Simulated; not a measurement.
Cost and result up the ladder for trans-Ge(py)2F4 (C₁₀H₁₀F₄GeN₂) (27 atoms). Total charge 0; singlet. Geometry: PBE-D4/def2-SVP.

Cartesian coordinates in Å:
```
Ge -0.006 -0.005 0.001
N 0.229 0.110 2.040
C 1.348 -0.382 2.602
C 1.545 -0.316 3.984
C 0.552 0.274 4.781
C -0.607 0.779 4.173
C -0.737 0.679 2.784
H 2.071 -0.824 1.901
H 2.467 -0.723 4.425
H 0.681 0.340 5.873
H -1.407 1.248 4.764
H -1.608 1.047 2.223
N -0.237 -0.116 -2.038
C 0.218 0.890 -2.807
C 0.082 0.848 -4.198
C -0.540 -0.266 -4.783
C -1.008 -1.302 -3.960
C -0.837 -1.193 -2.577
H 0.692 1.720 -2.264
H 0.461 1.679 -4.810
H -0.660 -0.326 -5.876
H -1.501 -2.190 -4.382
H -1.172 -1.955 -1.857
F 0.550 -1.720 0.031
F -0.562 1.711 -0.030
F 1.698 0.544 -0.224
F -1.710 -0.553 0.226
```

The program on 2 threads of AMD EPYC 7R13 on a shared host and a share (18 GiB) of an NVIDIA H100 80GB HBM3. Times are rough, and most runs start from the orbitals of an earlier one. ωB97X-V/def2-TZVP serves as the yardstick here, not as an exact answer. Differences are given only for rows in sets of like size (and for xTB, whose basis is part of the method), since another set adds its own error. Binding counts from free atoms at the same level (Ge triplet, N quartet, C triplet, H doublet, F doublet; other spins of the atoms weren't run), without zero-point energy or a counterpoise term.

The 6-31G sets use Cartesian d functions. B3LYP takes the VWN-RPA correlation. Correlated methods freeze 25 core orbitals; core or outer-core shells of Ge are correlated, in sets that lack core-valence functions. The rows differ in basis, and correlated rows in double-zeta sets carry the largest basis error. Single mean-field runs in def2-TZVP are fitted with def2-universal-jkfit.

Run but left out: HF/STO-3G, HF/6-31G (restricted singlet, unstable in another Hartree–Fock run and untested here).

Correlated methods converge slowly with the basis, most of all in double-zeta sets.

```tsv
level	functions	wall time	binding energy per atom (eV)	difference from ωB97X-V/def2-TZVP (eV)	remarks
PBE-D4/def2-SVP	306	2 s	5.05	–	–
B3LYP-D4/6-31G	193	2.2 s	4.67	–	–
PBE0-D4/def2-TZVP	604	2.5 s	4.83	0.04	–
PBE0-D4/def2-SVP	306	2.8 s	4.90	–	–
r2SCAN0-D4/def2-TZVP	604	3.1 s	4.70	-0.09	–
PBE-D4/def2-TZVP (with forces)	604	3.2 s	4.97	0.18	–
MP2/def2-TZVP	604	4.8 s	4.79	0.00	restricted SCF unstable
r2SCAN-D4/def2-TZVP (with forces)	604	5.5 s	4.82	0.02	–
B97M-V/def2-TZVP	604	7 s	4.80	0.00	–
ωB97X-V/def2-TZVP	604	7 s	4.79	0.00	–
CCSD(T)/def2-SVP	306	20 s	4.58	–	restricted SCF unstable
```
